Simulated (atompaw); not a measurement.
# Logarithmic derivatives: mendelevium, PAW (atompaw)

Md (Z = 101), PAW, made with atompaw 4.2.0.5 (PBE, scalar-relativistic). Core [Xe] 4f14 5d10 5f12, reference 6s2 6p6 6d1 7s2 7p0. Waves: 6s (bound): rc 1.45 bohr; 7s (bound): rc 2.95 bohr; 6p (bound): rc 2.85 bohr; 7p (bound, empty): rc 2.95 bohr; 6d (bound): rc 2.95 bohr; 6d channel at 2 Ry: rc 2.95 bohr; 6f channel at 0.5 Ry: rc 2.70 bohr. Local part: bessel scheme, radius 2.15 bohr. Core correction: smooth core density matched at 1.80 bohr. Augmentation charge: gaussian compensation charge, radius 2.25 bohr; PAW radius 2.95 bohr; waves and projectors: custom polynom vanderbiltortho.

The phase is arctan(r·u′/u) with u = r·R(r), unwrapped; energies in Ry, scanned from -7 to 5 Ry. A pole is an energy at which the radial function vanishes at the test radius. The pseudo phase is shifted by a multiple of π to meet the all-electron one at the reference energy, and phase errors are pseudo minus all-electron; the curves can meet again beyond the range given. Levels narrower than the energy grid can be missing from the lists of poles.

Question: For each channel, where are the poles, and over which energies does the pseudopotential scatter like the atom?

Answer:

```json
{"channel": "s", "radius (bohr)": "2.96", "reference energy (Ry)": "-0.37", "poles, all-electron": "-4.87, 1.70", "poles, pseudo": "-4.87, 1.68", "unbroken range about the reference energy with phases within 0.05 rad": "below 3.8", "phase error 1 Ry above the reference energy (rad)": "-0.002"}
{"channel": "p", "radius (bohr)": "2.96", "reference energy (Ry)": "-0.08", "poles, all-electron": "-1.99, 3.64", "poles, pseudo": "-1.99, 3.90", "unbroken range about the reference energy with phases within 0.05 rad": "the whole range", "phase error 1 Ry above the reference energy (rad)": "+0.024"}
{"channel": "d", "radius (bohr)": "2.96", "reference energy (Ry)": "-0.11", "poles, all-electron": "0.73", "poles, pseudo": "0.73", "unbroken range about the reference energy with phases within 0.05 rad": "the whole range", "phase error 1 Ry above the reference energy (rad)": "+0.000"}
{"channel": "f", "radius (bohr)": "2.96", "reference energy (Ry)": "0.50", "poles, all-electron": "-0.73, 3.71", "poles, pseudo": "2.26", "unbroken range about the reference energy with phases within 0.05 rad": "-0.5 to 1.0", "phase error 1 Ry above the reference energy (rad)": "-0.678"}
```

Phases in the d channel:

```csv
E (Ry),all-electron,pseudo
-7.00,1.442,1.442
-6.76,1.440,1.440
-6.52,1.437,1.437
-6.28,1.434,1.435
-6.04,1.432,1.432
-5.80,1.429,1.429
-5.56,1.425,1.426
-5.32,1.422,1.423
-5.08,1.418,1.419
-4.84,1.414,1.415
-4.60,1.410,1.411
-4.36,1.405,1.406
-4.12,1.400,1.401
-3.88,1.395,1.395
-3.64,1.389,1.389
-3.40,1.382,1.382
-3.16,1.374,1.375
-2.92,1.365,1.366
-2.68,1.355,1.355
-2.44,1.343,1.343
-2.20,1.328,1.329
-1.96,1.311,1.311
-1.72,1.288,1.289
-1.48,1.259,1.260
-1.24,1.219,1.219
-1.00,1.158,1.158
-0.76,1.053,1.054
-0.52,0.835,0.836
-0.28,0.236,0.236
-0.04,-0.801,-0.801
0.20,-1.272,-1.272
0.44,-1.457,-1.457
0.68,-1.556,-1.555
0.92,-1.621,-1.621
1.16,-1.673,-1.673
1.40,-1.720,-1.720
1.64,-1.768,-1.768
1.88,-1.823,-1.823
2.12,-1.893,-1.893
2.36,-1.991,-1.991
2.60,-2.149,-2.147
2.84,-2.439,-2.430
3.08,-2.990,-2.963
3.32,-3.660,-3.623
3.56,-4.073,-4.045
3.80,-4.285,-4.264
4.04,-4.405,-4.388
4.28,-4.482,-4.467
4.52,-4.535,-4.521
4.76,-4.575,-4.561
5.00,-4.605,-4.592
```

Time and hardware: the atompaw run behind this took 8 s on one thread (processor not recorded).
